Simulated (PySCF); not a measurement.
## Structure from NMR data

The spectra below were simulated for a compound C$_{4}$H$_{11}$FO$_{2}$Si.

1H NMR (400 MHz, computed): δ 3.92 (s, 6H), 0.97 (t, 3H), 0.59 (m, 2H).

13C{1H} NMR (computed): δ 52.9 (CH3, 2C), 8.7 (CH3), 6.5 (CH2).

[PySCF 2.14.0 with density-fitted response routines: PBE0/pcSseg-1 with gauge-including orbitals; GFN2-xTB structure; a single conformation; relativity neglected; isolated molecule; averaged over atoms made equivalent by symmetry, fast rotation or ring inversion]

Referencing at the same level of theory: 1H (31.72 ppm), 13C (186.93 ppm) vs TMS.

Which of these isomers gave the spectra?
A. CC[Si](F)(OC)OC
B. CO[C@@H](F)[C@H](C)O[SiH3]
C. CO[SiH](OC)[C@H](C)F
D. CO[Si](C)(CF)OC

Answers

A. 

The formula gives 0 degrees of unsaturation. 3 carbon signals for 4 carbons: some carbons are equivalent by symmetry or fast rotation. Carbon types of the structure: 1 × CH2, 3 × CH3, which accounts for all hydrogens. δC 52.9: methyl carbon bonded to O; the inductive effect lowers its shielding. δC 8.7: methyl carbon; saturated and bonded to C and H only. δC 6.5: sp3 CH2 bonded to Si; an electropositive neighbour leaves it electron-rich and shielded. δH 3.92: hydrogen on a methyl carbon bonded to O; its carbon carries O, hence the downfield position. δH 0.59: hydrogen on an sp3 CH2 bonded to Si; an electropositive neighbour shields it, as in TMS itself.

The others: CO[SiH](OC)[C@H](C)F would give 4 carbon signals, not 3; CO[C@@H](F)[C@H](C)O[SiH3] would give 4 carbon signals, not 3; CO[Si](C)(CF)OC has carbons computed at 82.9, 52.5, -5.9.

Splittings by 19F in the carbon and heteronuclear signals aren't shown, as no couplings were computed. Shifts are as computed. Against solution values, carbons near 30 ppm lie about +3 ppm off and those near 130 ppm about +5 ppm. Of 1211 compounds with measured shifts, 218 miss one by over three times the rms of a fit or turn the order of signals round; such compounds aren't used in these exercises. No couplings were computed; multiplicities are counted from neighbouring protons, with m where these are inequivalent, close in shift, in a saturated or five-membered ring or joined by F or P, and br s for small geminal =CH2 splittings.

Run times: 4 timed runs behind this (PBE0/pcSseg-1 NMR shielding; inputs of 19 atoms) took 38 to 48 s of wall time each, on one thread of Arm Neoverse V1. The hosts were shared, so the times are rough.
